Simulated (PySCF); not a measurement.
CH10Ge2OSi.
Geometry (GFN2-xTB, Å), atoms numbered from 1 in this order:
```xyz
15
CH10Ge2OSi angstrom
C      2.044    0.531    0.624
O      2.009    0.214   -0.742
Ge     0.820   -0.876   -1.489
Ge    -1.432   -0.262   -0.880
Si    -1.920    0.451    1.309
H      2.374   -0.321    1.225
H      2.755    1.349    0.753
H      1.063    0.857    0.994
H      1.207   -2.297   -1.061
H      1.301   -0.712   -2.909
H     -1.899    0.732   -1.928
H     -2.276   -1.459   -1.268
H     -1.437    1.818    1.524
H     -3.361    0.412    1.555
H     -1.253   -0.431    2.271
```

The closed-shell SCF was solved with PySCF and density fitting under several settings on one GFN2-xTB geometry (grid level 2 and gas phase unless stated).

| settings | basis functions | SCF cycles | E (Eh) | HOMO (eV) | LUMO (eV) | dipole (D) |
| --- | --- | --- | --- | --- | --- | --- |
| PBE0/pcSseg-1 | 190 | 12 | -4561.5989 | -7.40 | -0.70 | 1.64 |
| HF/STO-3G, level shift 0.1 Eh, energy threshold 1e-08 Eh | 65 | 9 | -4506.2565 | -7.72 | 8.68 | 1.88 |

Task: Estimate the row for these settings: LDA/6-311G**.

Result: 
```tsv
settings	basis functions	SCF cycles	E (Eh)	HOMO (eV)	LUMO (eV)	dipole (D)
LDA/6-311G**	210	15	-4554.3954	-6.01	-1.69	1.51
```

Task: Over all rows, what range does the HOMO–LUMO gap span?

Result: From 4.32 eV (LDA/6-311G**) to 16.40 eV (HF/STO-3G, level shift 0.1 Eh, energy threshold 1e-08 Eh). The functional of the narrowest has no exact exchange, that of the widest 100 % exact exchange.

Cycle counts include a coarse-grid stage where the run had one. All basis functions are spherical, in the Pople sets too.

One conformer stands for the species.

Wall time of the runs with 15 atoms in the input: HF/STO-3G NMR shielding, 3.7 s on one thread of Arm Neoverse V2; PBE0/pcSseg-1 NMR shielding, 33 s on one thread (processor not recorded); LDA/6-311G** NMR shielding, 45 s on one thread of Arm Neoverse V2. This isn't a like-for-like benchmark. Some hosts were shared with other jobs.
